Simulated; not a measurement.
Values are calculated unless marked as measured or tabulated.
The calcium ion Ca11+, 9 electrons, occupied as 2s2 2p5 3s2 (not the ground configuration).

Code: a radial shooting solver on a logarithmic mesh with Libxc functionals. Model: Dirac Kohn-Sham, PBEsol, spin-unpolarised, spherical densities, finite nucleus; open shells are shared between the two j in proportion to 2j + 1; Fermi nuclear charge, rms radius 3.4776 fm.

Energy parts (eV):
part                      energy
total                  -8433.690
kinetic                 8490.380
electron-nucleus      -19102.612
Hartree                 2633.020
exchange-correlation    -454.478

Orbitals (lengths in bohr, moments of r in powers of bohr; <r^-3> diverges for s and p1/2; r(90%) holds 90 % of the orbital's charge):
| orbital | occ. | eigenvalue (eV) | <r^-3> | r(90%) | <r^4> |
|---|---|---|---|---|---|
| 2s1/2 | 2 | -805.4177 | - | 0.507 | 0.02775 |
| 2p1/2 | 1.66667 | -756.7544 | - | 0.457 | 0.01845 |
| 2p3/2 | 3.33333 | -751.2030 | 261.7 | 0.460 | 0.01893 |
| 3s1/2 | 2 | -282.0075 | - | 1.23 | 0.9840 |

The highest occupied level is 3s1/2 at -282.01 eV. The density falls to 0.001 e/bohr^3 at r = 1.83 bohr.

Time and hardware: the run behind this took 0.04 s on one thread (processor not recorded).
